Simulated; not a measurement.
Values are calculated unless marked as measured or tabulated.
H I, configuration 1s1. Code: a radial shooting solver on a logarithmic mesh with Libxc functionals. Model: scalar-relativistic Kohn-Sham, revPBE, spin-unpolarised, spherical densities, point nucleus; without spin polarisation the odd electron is poorly described.

Radial electron density D(r) = 4 pi r^2 rho(r):

r (bohr)  D(r) (e/bohr)
0.1094          0.03586
0.1273          0.04684
0.1482          0.06083
0.1726          0.07843
0.2025           0.1016
0.2358           0.1286
0.2745           0.1611
0.3221           0.2013
0.3749           0.2449
0.4365           0.2929
0.5122           0.3460
0.5963           0.3958
0.6942           0.4409
0.8082           0.4762
0.9484           0.4970
1.104            0.4966
1.285            0.4736
1.508            0.4252
1.756            0.3604
2.044            0.2849
2.399            0.2044
2.793            0.1364
3.251           0.08267
3.785           0.04492
4.442           0.02055
5.171          0.008326
6.02           0.002798

D(r) has 1 maximum, at r = 1.02 bohr.

The run behind this took 0.03 s of wall time on one thread (processor not recorded).
